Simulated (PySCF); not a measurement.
# Frontier levels across methods

Species: C3H6F2Ge.
Numbering: `[CH2:1]=[C:2]([GeH3:3])[CH:4]([F:5])[F:6]` (hydrogens: H7, H8 on C1; H9, H10, H11 on Ge3; H12 on C4)

Structure used (PBE0-D3(BJ)/def2-SVP), in Å, numbered top down from 1:
```
atom  x, y, z in Å
C1    -0.9521   -1.1283   -0.7405
C2    -0.2759   -0.1672   -0.1056
Ge3    1.6782   -0.0694   -0.1320
C4    -1.0146    0.8854    0.6597
F5    -0.5601    2.1154    0.3154
F6    -0.7921    0.7416    1.9877
H7    -0.4483   -1.9265   -1.2938
H8    -2.0489   -1.1594   -0.7311
H9     2.1822   -1.3933   -0.7327
H10    2.2250    0.1116    1.2915
H11    2.1406    1.1045   -1.0096
H12   -2.1058    0.8593    0.4872
```

Basis pcSseg-1 throughout (PySCF), one geometry. One conformer (not necessarily the lowest) at the PBE0-D3(BJ)/def2-SVP geometry, without solvent, vibrations or thermal averaging. The calculation is non-relativistic, for germanium too.

Question: How do the orbital energies, the gap and the dipole change with the method?

Answer: 
| method | kind | HOMO (eV) | LUMO (eV) | gap (eV) | μ (D) | SCF cycles |
| --- | --- | --- | --- | --- | --- | --- |
| BLYP | GGA | -7.04 | -1.67 | 5.37 | 2.04 | 13 |
| B97-D | GGA | -7.16 | -1.74 | 5.43 | 2.10 | 13 |
| OPBE | GGA | -7.19 | -1.74 | 5.45 | 2.03 | 13 |
| PBE | GGA | -7.21 | -1.83 | 5.38 | 2.03 | 13 |
| KT3 | GGA | -7.22 | -1.77 | 5.45 | 2.05 | 13 |
| KT2 | GGA | -7.23 | -1.82 | 5.40 | 2.08 | 13 |
| BP86 | GGA | -7.32 | -1.93 | 5.38 | 2.07 | 13 |
| LDA | LDA | -7.38 | -2.08 | 5.31 | 2.10 | 13 |
| B97-2 | global hybrid | -8.15 | -0.89 | 7.26 | 2.26 | 12 |
| B3LYP | global hybrid | -8.16 | -1.04 | 7.12 | 2.23 | 12 |
| PBE0 | global hybrid | -8.41 | -0.84 | 7.57 | 2.26 | 12 |
| mPW1PW91 | global hybrid | -8.43 | -0.85 | 7.58 | 2.28 | 12 |
| BHandHLYP | global hybrid | -9.41 | 0.33 | 9.73 | 2.44 | 11 |
| CAM-B3LYP | range-separated hybrid | -9.72 | 0.38 | 10.10 | 2.29 | 11 |
| wB97X-D | range-separated hybrid | -10.27 | 0.99 | 11.26 | 2.31 | 11 |
| HF | Hartree–Fock | -10.92 | 3.11 | 14.03 | 2.69 | 10 |
| LC-wPBE | range-separated hybrid | -11.14 | 1.52 | 12.66 | 2.31 | 11 |

The HOMO spans 4.10 eV, from BLYP down to LC-wPBE, and the gap runs from 5.31 eV (LDA) to 14.03 eV (HF). Over the methods BLYP (0 %), B97-D (0 %), OPBE (0 %), PBE (0 %), KT3 (0 %), KT2 (0 %), BP86 (0 %), LDA (0 %), B97-2 (21 %), B3LYP (20 %), PBE0 (25 %), mPW1PW91 (25 %), BHandHLYP (50 %), HF (100 %), a straight line through the gap against the share of exact exchange rises by 0.86 eV for each 10 % (correlation coefficient 1.000). The dipole ranges from 2.03 D (OPBE) to 2.69 D (HF). This basis has no diffuse functions.

Run times: 17 timed runs behind this (inputs of 12 atoms) needed 9.4 to 28 s of wall time each (median 23 s), on one thread of Arm Neoverse V1. For example: HF/pcSseg-1 NMR shielding, 9.4 s; PBE0/pcSseg-1 NMR shielding, 17 s; LDA/pcSseg-1 NMR shielding, 19 s; KT2/pcSseg-1 NMR shielding, 23 s; BLYP/pcSseg-1 NMR shielding, 23 s; LC-wPBE/pcSseg-1 NMR shielding, 28 s. Each time covers all that its run computed. The hosts were shared, so the times are rough.
